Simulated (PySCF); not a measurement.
Someone meant to run MP2/6-31G (PySCF) on thioethanol (C₂H₆S), singlet, at a GFN2-xTB geometry.

Input for PySCF:
```python
from pyscf import gto, scf, mp

mol = gto.Mole()
mol.atom = '''
C     1.52061639    0.69110205   -0.00537013
C     0,01160357    0.83116525    0.00317706
S    -0.76180616   -0.83788851    0.00077464
H    -2.02039087   -0.40414507    0.00913826
H    -0.33041049    1.34965505    0.89884698
H    -0.33986788    1.35660473   -0.88474809
H     1.98452811    1.67524859   -0.00399531
H     1.85553895    0.14418625    0.87317856
H     1.84618103    0.15106283   -0.89165625
'''
mol.basis = '6-31g'
mol.verbose = 4
mol.build()

mf = scf.RHF(mol)
mf.kernel()

pt = mp.MP2(mf)
pt.kernel()
print('E(MP2) = %.10f' % pt.e_tot)
```

What the program printed (banner, timings and long lists left out):

```
PySCF version 2.14.0

[INPUT] verbose = 4
[INPUT] num. atoms = 9
[INPUT] num. electrons = 34
[INPUT] charge = 0
[INPUT] spin (= nelec alpha-beta = 2S) = 0
[INPUT] symmetry False subgroup None
[INPUT] Mole.unit = angstrom
[INPUT] Symbol           X                Y                Z      unit          X                Y                Z       unit  Magmom
[...]
nuclear repulsion = 55.6782553131291
number of shells = 29
number of NR pGTOs = 114
number of NR cGTOs = 43
basis = 6-31g
ecp = {}

******** <class 'pyscf.scf.hf.RHF'> ********
method = RHF
initial guess = minao
damping factor = 0
level_shift factor = 0
DIIS = <class 'pyscf.scf.diis.CDIIS'>
diis_start_cycle = 1
diis_space = 8
diis_damp = 0
SCF conv_tol = 1e-09
SCF conv_tol_grad = None
SCF max_cycles = 50
direct_scf = True
direct_scf_tol = 1e-13
Set gradient conv threshold to 3.16228e-05
Initial guess from minao.
init E= -475.23139232349
[...]
cycle= 1 E= -474.401072668434  delta_E= 0.83  |g|= 0.72  |ddm|= 2.75
[...]
cycle= 2 E= -417.041466498052  delta_E= 57.4  |g|= 1.75  |ddm|= 14.1
[...]
cycle= 3 E= -474.32275794203  delta_E= -57.3  |g|= 0.863  |ddm|= 14.1
[...]
cycle= 4 E= -474.437148233277  delta_E= -0.114  |g|= 0.661  |ddm|=  0.5
[...]
cycle= 5 E= -468.474228793195  delta_E= 5.96  |g|= 2.68  |ddm|= 4.03
[...]
cycle= 6 E= -468.523522052452  delta_E= -0.0493  |g|= 2.65  |ddm|= 0.038
[...]
cycle= 7 E= -469.141930064669  delta_E= -0.618  |g|= 2.33  |ddm|= 0.59
[...]
cycle= 8 E= -469.262044203889  delta_E= -0.12  |g|= 2.26  |ddm|= 0.106
[...]
cycle= 9 E= -474.44054057051  delta_E= -5.18  |g|= 0.628  |ddm|= 3.98

WARN: HOMO -0.213277118926361 == LUMO -0.21327711892633

cycle= 10 E= -475.903800814312  delta_E= -1.46  |g|= 0.484  |ddm|= 2.65
[...]
cycle= 11 E= -475.92015555128  delta_E= -0.0164  |g|= 0.443  |ddm|= 0.0859
[...]
cycle= 12 E= -476.000516849094  delta_E= -0.0804  |g|= 0.142  |ddm|= 0.612
[...]
cycle= 13 E= -476.011075179869  delta_E= -0.0106  |g|= 0.0291  |ddm|= 0.267
[...]
cycle= 14 E= -476.011861776853  delta_E= -0.000787  |g|= 0.00782  |ddm|= 0.0971
[...]
cycle= 15 E= -476.012000511807  delta_E= -0.000139  |g|= 0.00877  |ddm|= 0.0545
[...]
cycle= 16 E= -476.012043964402  delta_E= -4.35e-05  |g|= 0.00577  |ddm|= 0.0206
[...]
cycle= 17 E= -476.012077676583  delta_E= -3.37e-05  |g|= 0.00185  |ddm|= 0.0359
[...]
cycle= 18 E= -476.012079564895  delta_E= -1.89e-06  |g|= 0.000169  |ddm|= 0.00483
[...]
cycle= 19 E= -476.012079612603  delta_E= -4.77e-08  |g|= 6.08e-05  |ddm|= 0.000827
[...]
cycle= 20 E= -476.012079623481  delta_E= -1.09e-08  |g|= 1.97e-05  |ddm|= 0.000534
[...]
cycle= 21 E= -476.012079625092  delta_E= -1.61e-09  |g|= 5.63e-06  |ddm|= 0.000262
[...]
cycle= 22 E= -476.012079625202  delta_E= -1.09e-10  |g|= 1.88e-06  |ddm|= 7.19e-05
[...]
Extra cycle  E= -476.012079625205  delta_E= -3.18e-12  |g|= 1.05e-06  |ddm|= 5.64e-06
converged SCF energy = -476.012079625205

******** <class 'pyscf.mp.mp2.RMP2'> ********
nocc = 17, nmo = 43
E(RMP2) = -476.248055408762  E_corr = -0.23597578355696
E(SCS-RMP2) = -476.265638535976  E_corr = -0.253558910770884
E_corr(same-spin) = -0.0341677263432318
E_corr(oppo-spin) = -0.201808057213728
E(MP2) = -476.2480554088
```

Q: What went wrong, and how is it mended?

A: A coordinate of atom 2 has a decimal comma. The run ends without an error, but with the wrong result: -476.24806 Eh against -476.91046 Eh for the correct input (415.7 kcal/mol). Signs: nuclear repulsion 55.68 Eh in place of 107.46 Eh; MP2 correlation energy -0.2360 Eh in place of -0.2449 Eh. Mend: use a decimal point.
```diff
-C     0,01160357    0.83116525    0.00317706
+    C     0.01160357    0.83116525    0.00317706
```
